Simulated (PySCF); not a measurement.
CH₃BeClO (SMILES C[O][Be][Cl]), singlet, at a GFN2-xTB geometry (such geometries of metal compounds can be far from the true shape).

The PySCF input:
```python
from pyscf import gto, scf, dft
from pyscf.prop import polarizability

mol = gto.Mole()
mol.atom = '''
    Be    0.094615    0.082820    0.123137
    Cl    1.101042    0.396428    1.562728
    O    -0.674982   -0.217534   -0.963851
    C    -1.452056   -0.560957   -2.052227
    H    -1.507053    0.276706   -2.753278
    H    -1.014497   -1.424708   -2.560921
    H    -2.462425   -0.816542   -1.720551
'''
mol.basis = 'def2-svp'
mol.charge = 0
mol.spin = 0
mol.verbose = 4
mol.build()

mf = dft.RKS(mol)
mf.xc = 'pbe'
mf.kernel()
alpha = mf.Polarizability().polarizability()[2, 2]
print('alpha_zz =', alpha)
```

### Question
What is the computed dipole moment (PBE/def2-SVP, polarisability (PySCF))?

### Answer
2.52 D

### Question
What is the computed total energy (PBE/def2-SVP, polarisability)?

### Answer
-589.5911 Eh

### Question
Estimate the HOMO-LUMO gap that PBE/def2-SVP, polarisability returns for this input.

### Answer
6.39 eV

### Question
What polarisability along z does PBE/def2-SVP, polarisability give?

### Answer
44.6 bohr³
